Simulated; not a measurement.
Reactions of CH7NOSn, SMILES `C[NH][SnH2][OH]`.

Program: an electronic-structure code. Geometries: PBE0-D4/def2-TZVP. ΔE: electronic, gas phase. CCSD(T)/CBS is the MP2 limit (def2-TZVPP, def2-QZVPP) plus CCSD(T) − MP2 in def2-TZVPP, frozen cores. This one scheme is used for every species. DFT in def2-TZVPP. Elements past krypton have def2 core potentials. For Br, Sn, W outer-core shells are correlated without core-valence functions, which leaves a few kJ/mol of doubt a bond. Scalar relativity is left out up to krypton. One conformer a species, not always the lowest.

```csv
reaction,HF/CBS(def2) (eV),PBE-D4 (eV),ωB97X-V (eV),CCSD/CBS(def2) (eV),CCSD(T)/CBS(def2) (eV)
`C[NH][SnH2][OH]` → `C[O][SnH2][NH2]`,0.10,0.16,0.14,0.16,0.17
`C[NH][SnH2][OH]` + `FCSS` → `CSSCF` + `[NH2][SnH2][OH]`,-0.38,-0.45,-0.42,-0.43,-0.44
`C[NH][SnH2][OH]` + H–F → `C[NH][SnH2][F]` + H₂O,-0.57,-0.47,-0.50,-0.45,-0.43
`C[NH][SnH2][OH]` + H₂S → `[OH][SnH2][SH]` + CH₃NH₂,-0.77,-0.74,-0.69,-0.69,-0.68
`C[NH][SnH2][OH]` + `C[SiH3]` → `[OH][SnH2][CH2][SiH3]` + CH₃NH₂,0.15,0.09,0.11,0.08,0.08
`C[NH][SnH2][OH]` + `[O]=[W]([OH])([F])=[S]` → `C[O][W](=[O])([F])=[S]` + `[NH2][SnH2][OH]`,-0.06,0.04,0.02,0.03,0.03
`C[NH][SnH2][OH]` + CH₃OH → `C[O][SnH2][OH]` + CH₃NH₂,-0.30,-0.20,-0.23,-0.22,-0.21
`C[NH][SnH2][OH]` + dimethylamine → `C[N](C)[SnH2][OH]` + CH₃NH₂,0.10,0.04,0.04,0.02,0.01
`C[NH][SnH2][OH]` + HBr → `[OH][SnH2][Br]` + CH₃NH₂,-1.36,-1.15,-1.16,-1.17,-1.14
```

Largest T1 diagnostic: 0.023, for `[O]=[W]([OH])([F])=[S]`.

Wall-clock times of runs on species here (2 to 14 atoms): PBE-D4/def2-TZVPP single point (21 runs), 0.2 to 4 s each on 2 to 4 threads, plus one NVIDIA H100 GPU for one of the runs; PBE0-D4/def2-TZVP vibrational analysis (16 runs), 0.8 s to 3.5 min each on 2 to 4 threads. They ran on various AMD EPYC and Arm Neoverse processors (where recorded). Some hosts and some GPUs were shared with other jobs. The program was a development build.
